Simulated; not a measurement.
`F[Si@@H]1O[C@H]1[SiH3]` + `NC(Cl)=[Se]` → `[SiH3]NC(Cl)=[Se]` + `F[SiH]1CO1` at 700 K and 1 bar (ligand exchange at the Si–C bond).

Isolated molecules relaxed with PBE0-D4/def2-TZVP; ΔE leaves out vibrations. CBS: MP2 limit from def2 TZ/QZ plus the TZ coupled-cluster correction, frozen cores. For Se outer-core shells are correlated without core-valence functions, which leaves a few kJ/mol of doubt a bond. Scalar relativity is left out up to krypton. Each species was taken in one conformer, which may not be the lowest.

```json
{"species": "`F[Si@@H]1O[C@H]1[SiH3]`", "CCSD(T)/CBS energy (Eh)": "-794.22484", "H − E (kJ/mol)": "228.5", "S (J/(mol·K))": "461.2"}
{"species": "`NC(Cl)=[Se]`", "CCSD(T)/CBS energy (Eh)": "-2954.42713", "H − E (kJ/mol)": "140.0", "S (J/(mol·K))": "381.5"}
{"species": "`[SiH3]NC(Cl)=[Se]`", "CCSD(T)/CBS energy (Eh)": "-3244.72566", "H − E (kJ/mol)": "204.5", "S (J/(mol·K))": "465.9"}
{"species": "`F[SiH]1CO1`", "CCSD(T)/CBS energy (Eh)": "-503.94479", "H − E (kJ/mol)": "163.2", "S (J/(mol·K))": "364.1"}
```

H − E and S are ideal-gas, rigid-rotor, harmonic terms from PBE0-D4/def2-TZVP, for one conformer and one mirror image of each species. 1 Eh = 2625.50 kJ/mol, R = 8.31446 J/(mol·K).

Problem. By hand: ΔE, ΔH, ΔS and ΔG.

Solution. ΔE = (-3244.72566) + (-503.94479) − (-794.22484) − (-2954.42713) = -0.01848 Eh = -48.5 kJ/mol. Δ(H − E) = 204.5 + 163.2 − 228.5 − 140.0 = -0.8, so ΔH = -49.3 kJ/mol. ΔS = 465.9 + 364.1 − 461.2 − 381.5 = -12.7 J/(mol·K). ΔG = -49.3 − 700 × (-12.7)/1000 = -40.4 kJ/mol.

Problem. By hand: the equilibrium constant, and the temperature at which ΔG would vanish if ΔH and ΔS stayed fixed.

Solution. log₁₀ K = −ΔG/(RT ln 10) = 3.0. ΔG = 0 at ΔH/ΔS = 3882 K, far beyond where these terms or the molecules hold.

The number of gas molecules stays the same, so ΔS is small and ΔH decides. A doubt of 5 kJ/mol in ΔE shifts log₁₀ K by 0.4 here. Other conformers and mirror images would add mixing entropy, several J/(mol·K) or more a flexible species. These are equilibria of isolated gas molecules and say nothing of rates. Largest T1 diagnostic: 0.016 (customary marks: 0.02 for closed shells, 0.045 for open ones).

Wall-clock times of runs on species here (6 to 10 atoms): PBE0-D4/def2-TZVP relaxation (4 runs), 17 to 51 s each; PBE0-D4/def2-TZVP vibrational analysis (4 runs), 62 s to 2.8 min each. They ran on 2 to 4 threads of various AMD EPYC and Arm Neoverse processors (where recorded). Some hosts were shared, so the times are rough. The program was a development build.
